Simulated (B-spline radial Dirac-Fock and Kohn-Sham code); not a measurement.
**Scattering functions of Lr²²⁺**

System: lawrencium as Lr²²⁺, configuration [Xe] 4f14 5d10 5f1 6s2.

The computed values come from a radial atomic solver: Dirac-Fock densities. f₀ is the Fourier transform of the spherical electron density, S the Waller-Hartree incoherent function, and s = sin θ/λ.

```tsv
s (Å⁻¹)	f₀	S
0	81.000	0.000
0.08	80.357	0.600
0.09	80.188	0.755
0.12	79.568	1.312
0.14	79.064	1.754
0.17	78.181	2.506
0.21	76.783	3.639
0.26	74.730	5.192
0.32	71.911	7.146
0.39	68.292	9.432
0.48	63.408	12.292
0.58	58.053	15.372
0.71	51.675	19.247
0.87	45.088	23.735
1.06	38.962	28.600
1.3	33.060	34.043
1.59	27.490	39.364
1.95	22.069	44.484
2.39	17.454	49.666
2.92	14.277	55.018
3.57	12.026	60.289
4.37	9.717	64.799
5.35	7.331	68.443
```

f₀ starts at the number of electrons, 81, and has fallen to half at s ≈ 1.01 Å⁻¹. The sum of ⟨r²⟩ over the electrons is 13.76 bohr².
